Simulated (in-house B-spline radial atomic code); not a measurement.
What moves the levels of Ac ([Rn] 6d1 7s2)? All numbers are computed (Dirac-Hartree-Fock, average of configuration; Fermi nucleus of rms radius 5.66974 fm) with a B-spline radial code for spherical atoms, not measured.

Baseline run (computed): total energy -25762.2517 hartree, 1s1/2 at -3951.157 hartree, 6d5/2 at -4.6943 eV with <r> = 3.556 bohr.

Scaling the speed of light c (a factor of 100 is close to the non-relativistic limit):

```json
{"c/c0": "0.95", "ΔE (hartree)": "-292.12", "6d5/2 level (eV)": "-4.44938", "6d5/2 <r> (bohr)": "3.64"}
{"c/c0": "0.98", "ΔE (hartree)": "-109.18", "6d5/2 level (eV)": "-4.60101", "6d5/2 <r> (bohr)": "3.587"}
{"c/c0": "1.02", "ΔE (hartree)": "100.36", "6d5/2 level (eV)": "-4.78203", "6d5/2 <r> (bohr)": "3.527"}
{"c/c0": "3", "ΔE (hartree)": "1857", "6d5/2 level (eV)": "-6.61767", "6d5/2 <r> (bohr)": "3.104"}
{"c/c0": "100", "ΔE (hartree)": "2041", "6d5/2 level (eV)": "-6.84316", "6d5/2 <r> (bohr)": "3.066"}
```

Changing the nucleus:

```csv
nucleus,ΔE (eV)
Gaussian nucleus of rms radius 5.66974 fm,-3.15
uniform spherical nucleus of rms radius 5.66974 fm,0.68
Gaussian nucleus of rms radius 0.01 fm,-342
Fermi nucleus of rms radius 5.5563 fm,-10.2
Fermi nucleus of rms radius 5.7831 fm,10.3
```

A larger nucleus binds the electrons less, roughly as the density at the nucleus times the change of the nuclear <r²>. At equal rms radius the shape enters only through higher moments. A radius of 0.01 fm is nearly a point.

Question: The nuclear charge is raised by 0.1. What does the Hellmann-Feynman theorem predict for the energy, and what is found?

Answer: dE/dZ ≈ -Σ<1/r>, which is -741.444 at the start and -742.868 at the end; their mean times 0.1 is -74.216 hartree, and the two runs differ by -74.204 hartree.

Run times: 12 timed runs behind this took 1 to 3.4 s of wall time each (median 1.7 s), on one thread (processor not recorded).
